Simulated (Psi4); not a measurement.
Here is a job for Psi4.
```
memory 2 GB

molecule mol {
0 2
  C     0.007376   -0.542581   -0.035516
  O    -0.023996    0.767211    0.026174
  H     1.056498   -0.912751    0.044622
  H    -0.435222   -0.988122    0.886279
  H    -0.858305   -1.332329   -1.640536
}

set basis cc-pvdz
set reference uhf
set stability_analysis check
set scf_type pk

energy('scf')
print_variables()
```

Task: Give the total energy at the level HF/cc-pVDZ in Psi4.

Result: -114.322955 Ha

Task: Give the <S^2> at the level HF/cc-pVDZ.

Result: 1.206

These values belong to the state on which the SCF converged, which isn't shown to be the lowest.
